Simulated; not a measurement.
The numbers below are computed, except where a source is named.
Ionisation of neutral francium, [Rn] 7s1, to Fr+, [Rn], under several functionals. Dirac Kohn-Sham, spin-unpolarised, spherical densities, finite nucleus; a radial shooting solver on a logarithmic mesh with Libxc functionals.

AM05: E(Fr) (hartree) -24306.3642; Exc (hartree) -420.7184; IE (eV) 3.943; -e(HOMO) (eV) 2.128; <r> HOMO (bohr) 5.529; IE error (eV) -0.129
LDA (Slater exchange, VWN5 correlation): E(Fr) (hartree) -24305.8640; Exc (hartree) -420.2136; IE (eV) 4.185; -e(HOMO) (eV) 2.332; <r> HOMO (bohr) 5.397; IE error (eV) +0.113
XLYP: E(Fr) (hartree) -24320.7967; Exc (hartree) -435.2650; IE (eV) 4.108; -e(HOMO) (eV) 2.135; <r> HOMO (bohr) 5.498; IE error (eV) +0.036
OLYP: E(Fr) (hartree) -24326.4976; Exc (hartree) -441.1938; IE (eV) 3.911; -e(HOMO) (eV) 1.876; <r> HOMO (bohr) 5.754; IE error (eV) -0.162
PBE: E(Fr) (hartree) -24318.3899; Exc (hartree) -432.8444; IE (eV) 4.030; -e(HOMO) (eV) 2.170; <r> HOMO (bohr) 5.523; IE error (eV) -0.043
B86b exchange with PBE correlation: E(Fr) (hartree) -24319.9851; Exc (hartree) -434.4546; IE (eV) 4.024; -e(HOMO) (eV) 2.186; <r> HOMO (bohr) 5.504; IE error (eV) -0.049
Wu-Cohen GGA: E(Fr) (hartree) -24316.9153; Exc (hartree) -431.3610; IE (eV) 3.907; -e(HOMO) (eV) 2.111; <r> HOMO (bohr) 5.506; IE error (eV) -0.166
LDA (Slater exchange, Perdew-Wang correlation): E(Fr) (hartree) -24305.8284; Exc (hartree) -420.1775; IE (eV) 4.187; -e(HOMO) (eV) 2.334; <r> HOMO (bohr) 5.396; IE error (eV) +0.114
BP86: E(Fr) (hartree) -24320.9655; Exc (hartree) -435.4424; IE (eV) 4.107; -e(HOMO) (eV) 2.326; <r> HOMO (bohr) 5.449; IE error (eV) +0.034

NIST Atomic Spectra Database: 4.073 eV (measured). Closest: BP86. The Delta-SCF values span 0.28 eV, the total energies 20.67 hartree. The highest occupied level is 7s1/2. Spin polarisation and multiplet splitting are left out, so open shells lie too high by an amount that depends on their filling.

Beside tabulated values, note that spin-unpolarised runs miss the spin-polarisation part of the exchange energy of open shells.

Cost: 18 timed runs behind this needed 0.15 to 0.17 s of wall time each (median 0.16 s), on one thread (processor not recorded).
